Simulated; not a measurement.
Reactions of C$_{3}$H$_{5}$F$_{3}$ (`CC(F)C(F)F`).

Program: an electronic-structure code. Geometries: PBE0-D4/def2-TZVP. ΔE: electronic, gas phase. CCSD(T)/CBS is the MP2 limit (def2-TZVPP, def2-QZVPP) plus CCSD(T) − MP2 in def2-TZVPP, frozen cores. This one scheme is used for every species. DFT in def2-TZVPP. For Ga outer-core shells are correlated without core-valence functions, which leaves a few kJ/mol of doubt a bond. Scalar relativity is left out up to krypton. One conformer a species, not always the lowest.

```
                                                              reaction  PBE0-D4 (kJ/mol)  PBE-D4 (kJ/mol)  ωB97X-V (kJ/mol)  r2SCAN-D4 (kJ/mol)  CCSD(T)/CBS(def2) (kJ/mol)
                    `CC(F)C(F)F` + CH₃SH → `CSC(C)F` + difluoromethane                16               11                21                  18                          18
                 `CC(F)C(F)F` + difluoromethane → `FC(F)C(F)F` + `CCF`                13               13                14                  13                          16
                      `CC(F)C(F)F` + HCl → `CC(F)Cl` + difluoromethane                31               26                35                  32                          35
`CC(F)C(F)F` + `C[O][Ga]([OH])[SH]` → `C[O][Ga]([SH])[O]C` + `FCC(F)F`                80               78                79                  82                          84
                                   `CC(F)C(F)F` + H₂ → `FCC(F)F` + CH₄               -49              -47               -47                 -46                         -46
                             `CC(F)C(F)F` + `OCF` → `FCOC(F)F` + `CCF`                 9                9                 8                   7                          13
                     `CC(F)C(F)F` + `C=C(N)O` → `C=C(N)OC` + `FCC(F)F`                62               60                61                  64                          63
```

Largest T1 diagnostic: 0.014, for `C[O][Ga]([OH])[SH]`.

Wall times of runs on species here (2 to 13 atoms): PBE-D4/def2-TZVPP single point (17 runs), 0.1 to 4 s each on 2 to 4 threads, plus one NVIDIA H100 GPU for one of the runs; PBE0-D4/def2-TZVP vibrational analysis (14 runs), 0.15 s to 3.6 min each on 2 to 4 threads. They ran on various AMD EPYC, Arm Neoverse and Intel Xeon processors (where recorded). Some hosts and some GPUs were shared, and the program was a development build.
